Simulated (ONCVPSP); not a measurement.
## Building the ONCV potential for N (Z = 7) (PBE, scalar-relativistic).

ONCVPSP 4.0.1 was run on this input:

```
# ATOM AND REFERENCE CONFIGURATION
# atsym  z   nc   nv     iexc    psfile
  N 7.00    1    2        4      upf
#
#   n    l    f
    1    0    2.00
    2    0    1.75
    2    1    3.25
#
# PSEUDOPOTENTIAL AND OPTIMIZATION
# lmax
    1
#
#   l,   rc,      ep,       ncon, nbas, qcut
    0    0.70    0.00    4    7   10.50
    1    1.50    0.00    4    7   11.00
#
# LOCAL POTENTIAL
# lloc, lpopt,  rc(5),   dvloc0
    4    5    0.65    0.00
#
# VANDERBILT-KLEINMAN-BYLANDER PROJECTORs
# l, nproj, debl
    0    1    0.70
    1    2    1.00
#
# MODEL CORE CHARGE
# icmod, fcfact, rcfact
    2    0.75    1.20
#
# LOG DERIVATIVE ANALYSIS
# epsh1, epsh2, depsh
   -2.00    5.00    0.02
#
# OUTPUT GRID
# rlmax, drl
    6.00    0.01
#
# TEST CONFIGURATIONS
# ncnf
    4
# nvcnf
#   n    l    f
    2
    2    0    2.00
    2    1    3.00
#
    2
    2    0    2.00
    2    1    2.00
#
    2
    2    0    2.00
    2    1    1.00
#
    2
    2    0    1.00
    2    1    0.00
#
```

Command:

```bash
oncvpsp.x < N.dat > N.out
```

The program printed (shortened: citation, most of the input echo, consistency checks and plot data are left out):

```
ONCVPSP  (Optimized Norm-Conservinng Vanderbilt PSeudopotential)
scalar-relativistic version 4.0.1

#   n    l    f        energy (Ha)
    1    0    2.00    -1.4146085E+01
    2    0    1.75    -6.8717340E-01
    2    1    3.25    -2.6453703E-01

Reference configufation results
  iterations    23
  all-electron total energy (Ha)   -5.43474110D+01

Begin loop to  construct optimized pseudo wave functions
and semi-local pseudopoentials for all angular momenta

Calculating optimized projector #   1

 for l=   0

    Fraction of norm inside rc  0.113969
    Optimizing pswf for qcut=  10.53 a_B^-1,  ecut=  55.40 Ha
    Residual kinetic energy error=  1.80D-03 Ha

    Energy error per electron        Cutoff
         Ha          eV             Ha
         0.01000     0.27211       18.97
         0.00100     0.02721      107.20
         0.00010     0.00272      241.43
         0.00001     0.00027      343.81

   Wellstate for l =  1  n =  3
     eigenvalue =   0.7355
     asymptotic potential =   1.2355
     half-point radius =  3.3731

Calculating optimized projector #   1

 for l=   1

    Fraction of norm inside rc  0.603233
    Optimizing pswf for qcut=  11.01 a_B^-1,  ecut=  60.64 Ha
    Residual kinetic energy error=  3.51D-09 Ha

    Energy error per electron        Cutoff
         Ha          eV             Ha
         0.01000     0.27211       22.79
         0.00100     0.02721       31.69
         0.00010     0.00272       39.14
         0.00001     0.00027       45.45

Calculating optimized projector #   2

 for l=   1

    Fraction of norm inside rc  0.174608
    Optimizing pswf for qcut=  11.01 a_B^-1,  ecut=  60.64 Ha
    Residual kinetic energy error=  7.48D-09 Ha

    Energy error per electron        Cutoff
         Ha          eV             Ha
         0.01000     0.27211       22.43
         0.00100     0.02721       32.06
         0.00010     0.00272       40.13
         0.00001     0.00027       46.76

Construct Vanderbilt / Kleinmman-Bylander projectors

B matrix Hermiticity error, ll=   1
   1   2    4.3306E-05

  Orthonormal projector coefficients -2.0724E+00 -8.7533E-01

Model core correction analysis
  based on d2Exc/dn_idn_j

d2excae - all-electron derivatives

   -5.236641D-02   -4.439307D-02
   -4.439614D-02   -4.173343D-02

d2excps - pseudofunction derivatives with no core correction

   -5.119778D-02   -4.619210D-02
   -4.619373D-02   -4.413759D-02

rms 2nd derivative error    1.844822E-03

amplitude prefactor, scale prefactor
   11.6895    1.1802

d2excps - pseudofunction derivatives with core correction

   -5.162564D-02   -4.618203D-02
   -4.618466D-02   -4.380926D-02

rms 2nd derivative error    1.677573E-03

Pseudoatom total energy   -9.564184

Diagnostic tests using Vanderbilt-Kleinman-Bylander pseudopotentials
  1 or more projectors used as specified by nproj input data

   l    rcore       rmatch      e in        delta e   norm test  slope test

   0   0.7004018   0.7216675  -0.6871734   0.0000065   1.0000160   1.0000035

   1   1.5062212   1.5519534  -0.2645370  -0.0000026   1.0000276   1.0000373
   1   1.5062212   1.5519534   0.7354630  -0.0000009   1.0000920   1.0000920

 Testing for bound ghosts
   n   l    E NL Schr. Eq   E Basis Diag.   E Cutoff

   1   0       -0.687167       -0.397341    252.13

   2   1       -0.264540       -0.257208     97.70

 Testing for highly-localized positive-energy ghosts
       l    <radius>/rc     E Basis Diag.   E Cutoff

Test configuration 0

   n   l     f        eae           eps        diff
   1   0  2.0000  -14.14608470
   2   0  1.7500   -0.68717340   -0.68716688    6.52D-06
   2   1  3.2500   -0.26453703   -0.26453962   -2.59D-06

    Total energies and differences
      AE_ref= -5.43474110D+01  AE_tst= -5.43474110D+01  dif=  0.00D+00
      PS_ref= -9.56418365D+00  PS_tst= -9.56418365D+00  dif= -1.24D-14
      PSP excitation error=  1.24D-14

Test configuration 1

   n   l     f        eae           eps        diff
   1   0  2.0000  -14.13822183
   2   0  2.0000   -0.68290674   -0.68293872   -3.20D-05
   2   1  3.0000   -0.26054783   -0.26044695    1.01D-04

    Total energies and differences
      AE_ref= -5.43474110D+01  AE_tst= -5.44530351D+01  dif= -1.06D-01
      PS_ref= -9.56418365D+00  PS_tst= -9.66982389D+00  dif= -1.06D-01
      PSP excitation error=  1.62D-05

Test configuration 2

   n   l     f        eae           eps        diff
   1   0  2.0000  -14.76144207
   2   0  2.0000   -1.19296401   -1.19257918    3.85D-04
   2   1  2.0000   -0.76027961   -0.75873558    1.54D-03

    Total energies and differences
      AE_ref= -5.43474110D+01  AE_tst= -5.39535657D+01  dif=  3.94D-01
      PS_ref= -9.56418365D+00  PS_tst= -9.17095185D+00  dif=  3.93D-01
      PSP excitation error=  6.14D-04

Test configuration 3

   n   l     f        eae           eps        diff
   1   0  2.0000  -15.57681778
   2   0  2.0000   -1.80659260   -1.80358312    3.01D-03
   2   1  1.0000   -1.37852229   -1.37117327    7.35D-03

    Total energies and differences
      AE_ref= -5.43474110D+01  AE_tst= -5.28932188D+01  dif=  1.45D+00
      PS_ref= -9.56418365D+00  PS_tst= -8.11447918D+00  dif=  1.45D+00
      PSP excitation error=  4.49D-03

Test configuration 4

psatom: WARNING lschvkbb convergence error n,l,iter=   2   1   4
ea(ii),et,emin,emax -2.886444E-01 -3.175088E-01 -3.175088E-01 -3.175088E-01
run_config: WARNING for fully non-local PS atom, stg. 1
 WARNING no output for configuration 5
```

The run took about 3.4 s on one core of a shared server CPU.
